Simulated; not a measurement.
All-electron atom: Pm II in [Kr] 4d10 4f5 5p6 6s1 5d2 (not the ground configuration). All-electron calculation, Dirac Kohn-Sham, Wu-Cohen GGA, spin-unpolarised, spherical densities, finite nucleus; open shells fill j = l - 1/2 first; Fermi nuclear charge, rms radius 4.962 fm. Program: a radial shooting solver on a logarithmic mesh with Libxc functionals.

Radial electron density D(r) = 4 pi r^2 rho(r):

| r (bohr) | D(r) (e/bohr) |
|---|---|
| 0.0008246 | 2.476 |
| 0.00096 | 3.199 |
| 0.001118 | 4.121 |
| 0.001301 | 5.292 |
| 0.001515 | 6.770 |
| 0.001763 | 8.623 |
| 0.002053 | 10.93 |
| 0.00239 | 13.77 |
| 0.002782 | 17.23 |
| 0.003239 | 21.40 |
| 0.00377 | 26.33 |
| 0.004389 | 32.05 |
| 0.00511 | 38.54 |
| 0.005949 | 45.70 |
| 0.006925 | 53.30 |
| 0.008062 | 61.00 |
| 0.009311 | 67.96 |
| 0.01084 | 74.39 |
| 0.01262 | 79.26 |
| 0.01469 | 82.02 |
| 0.0171 | 82.39 |
| 0.01991 | 80.54 |
| 0.02318 | 77.27 |
| 0.02698 | 74.00 |
| 0.03141 | 72.56 |
| 0.03657 | 74.60 |
| 0.04257 | 80.79 |
| 0.04956 | 90.12 |
| 0.0577 | 99.72 |
| 0.06717 | 105.7 |
| 0.07819 | 105.0 |
| 0.09103 | 97.59 |
| 0.106 | 87.20 |
| 0.1234 | 80.00 |
| 0.1436 | 80.43 |
| 0.1672 | 87.14 |
| 0.1946 | 92.75 |
| 0.2266 | 88.91 |
| 0.2638 | 73.52 |
| 0.3071 | 53.47 |
| 0.3575 | 39.33 |
| 0.4162 | 36.43 |
| 0.4845 | 40.66 |
| 0.5641 | 43.21 |
| 0.6567 | 38.88 |
| 0.7645 | 29.37 |
| 0.89 | 19.67 |
| 1.036 | 13.16 |
| 1.197 | 10.04 |
| 1.393 | 8.347 |
| 1.622 | 6.829 |
| 1.888 | 5.078 |
| 2.198 | 3.405 |
| 2.559 | 2.143 |
| 2.979 | 1.342 |
| 3.467 | 0.8495 |
| 4.037 | 0.5146 |
| 4.699 | 0.2744 |
| 5.471 | 0.1232 |
| 6.369 | 0.04504 |
| 7.414 | 0.01262 |
| 8.632 | 0.002571 |
| 10.05 | 0.0003650 |

D(r) has 4 maxima, at r = 0.0162, 0.0716, 0.201, 0.555 bohr, and minima at 0.0314, 0.132, 0.400 bohr, inside which lie 2.02, 11.16, 29.15 electrons.

The run behind this took 0.21 s (wall time) on one thread (processor not recorded).
